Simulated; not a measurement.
# Energy profile

The step: CH₅B ([BH2][CH3]) + C₂H₂ (C#C) → C₃H₇B ([BH2][CH][CH][CH3]); bonds formed: B1–C5, C2–C6; bonds broken: B1–C2 (atoms numbered as in the saddle structure below).

B1  (-0.040, -0.354, -0.841)
C2  (0.339, -0.746, 0.864)
H3  (1.018, -0.549, -1.382)
H4  (-0.971, -1.084, -1.063)
C5  (-0.474, 1.200, -0.944)
C6  (-0.244, 1.079, 0.287)
H7  (-0.471, -0.783, 1.591)
H8  (1.236, -0.323, 1.317)
H9  (0.570, -1.772, 0.582)
H10  (-0.783, 1.891, -1.704)
H11  (-0.180, 1.441, 1.294)
(Å)

Electronic energies by CCSD(T) at an estimated basis limit (MP2 extrapolated from triple and quadruple zeta, plus CCSD(T) − MP2 in triple zeta), on PBE0-D4/def2-TZVP structures; C$_{3}$H$_{7}$B, singlet; no counterpoise correction. Basis: def2-TZVPP and def2-QZVPP; cores frozen in the correlated methods. Extrapolation: Hartree–Fock as exp(−7.88 √X), correlation as X^−2.97.

(1) Give the profile in kcal/mol, counted from the separated reactants. (To be estimated.)

No T1 diagnostic of these runs exceeds 0.015.

Answers

(1) Computed:
| point | kcal/mol |
| --- | --- |
| separated: CH$_{5}$B (linked as [BH2][CH3]; B1, C2, H3, H4, H7, H8, H9; singlet) + C$_{2}$H$_{2}$ (linked as [CH][CH]; C5, C6, H10, H11; singlet) | 0.00 |
| start structure | -1.32 |
| saddle | 15.04 |
| end structure | -41.92 |

For scale, one of the runs: CCSD(T)/def2-TZVPP, 222 basis functions, launched by `dft run in.yaml --threads 4 --pin off --events-out ev --progress --plain --max-ram 9574MiB`. The run took 59 s on 4 CPU threads of an AMD EPYC 7R43 (shared host), with 3.7 GiB of host memory at its peak.
